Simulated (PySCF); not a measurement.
# Po⁺ (polonium, charge +1) across methods

[Xe] 4f14 5d10 6s1 6p4, high-spin 4P determinant (an excited configuration). Calculation: PySCF 2.14, in aug-cc-pVQZ-PP with one added diffuse shell each of s, p, d, f, g type with ECP60MDF (8s8p6d4f3g, 117 functions); scalar relativity through the core potential. The B2PLYP total includes its PT2 part (frozen core); its orbital energies are those of the SCF part.

```
   method  E (hartree)  mean ε 6s α (eV)  mean ε 6p α (eV)  mean ε 6p β (eV)  Σ⟨r²⟩ (bohr²)   ⟨S²⟩
   r2SCAN    -237.1629           -27.676           -15.044           -12.686          57.36  3.760
   B2PLYP    -236.7373           -30.781           -16.777           -13.860          57.83  3.758
CAM-B3LYP    -237.0227           -30.455           -16.967           -14.685          57.59  3.754
      LDA    -236.7242           -26.966           -14.649           -12.898          57.51  3.753
  wB97M-V    -236.9968           -31.528           -17.946           -15.360          57.59  3.755
      PBE    -237.0667           -26.738           -14.542           -12.665          57.51  3.754
     PBE0    -237.0544           -28.876           -15.795           -13.385          57.45  3.756
```

Q: Estimate the same row for UHF.

A: E (hartree) = -236.03801; mean ε 6s α (eV) = -34.352; mean ε 6p α (eV) = -18.865; mean ε 6p β (eV) = -14.334; Σ⟨r²⟩ (bohr²) = 58.31; ⟨S²⟩ = 3.769.

Energies and moments cover only the electrons outside the core potential. Spin-orbit coupling is strong in this species (close to jj coupling), so the high-spin LS determinant is a model state, not a physical level.
